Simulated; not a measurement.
Reactions of AlCl2H3OSi, SMILES `[OH][Al]([Cl])[SiH2]Cl`.

Isolated molecules relaxed with PBE0-D4/def2-TZVP; ΔE leaves out vibrations. CCSD(T)/CBS is the MP2 limit (def2-TZVPP, def2-QZVPP) plus CCSD(T) − MP2 in def2-TZVPP, frozen cores. This one scheme is used for every species. Functionals use def2-TZVPP. B3LYP here is the variant with VWN-RPA as its local correlation; programs differ in this. For Se outer-core shells are correlated without core-valence functions, which leaves a few kJ/mol of doubt a bond. Scalar relativity is left out up to krypton. One conformer a species, not always the lowest.

```tsv
reaction	CCSD(T)/CBS(def2) (eV)
`[OH][Al]([Cl])[SiH2]Cl` + `CN[SiH2]F` → `CN([SiH2]F)[SiH2]Cl` + `[OH][AlH][Cl]`	?
`[OH][Al]([Cl])[SiH2]Cl` + `SS` → `SS[SiH2]Cl` + `[OH][AlH][Cl]`	-0.64
`[OH][Al]([Cl])[SiH2]Cl` + H₂Se → `Cl[SiH2][SeH]` + `[OH][AlH][Cl]`	-0.60
`[OH][Al]([Cl])[SiH2]Cl` + `NBO` → `NBO[SiH2]Cl` + `[OH][AlH][Cl]`	?
`[OH][Al]([Cl])[SiH2]Cl` + H₂S → `S[SiH2]Cl` + `[OH][AlH][Cl]`	-0.60
`[OH][Al]([Cl])[SiH2]Cl` + `CC=N` → `C/C=N\[SiH2]Cl` + `[OH][AlH][Cl]`	-0.46
```

Problem. Fill in the missing values. (An estimate is asked.)

Solution. The program gave: `[OH][Al]([Cl])[SiH2]Cl` + `CN[SiH2]F` → `CN([SiH2]F)[SiH2]Cl` + `[OH][AlH][Cl]`: -0.68 eV; `[OH][Al]([Cl])[SiH2]Cl` + `NBO` → `NBO[SiH2]Cl` + `[OH][AlH][Cl]`: -1.07 eV.

Largest T1 diagnostic: 0.012, for `C/C=N\[SiH2]Cl`.

Wall-clock times of runs on species here (3 to 13 atoms): PBE0-D4/def2-TZVPP single point (14 runs), 0.25 to 7 s each on 2 to 4 threads, plus one NVIDIA H100 GPU for one of the runs; PBE0-D4/def2-TZVP vibrational analysis (12 runs), 2.9 s to 3.3 min each on 2 to 4 threads. They ran on various AMD EPYC, Arm Neoverse and Intel Xeon processors (where recorded). Some hosts and some GPUs were shared, and the program was a development build.
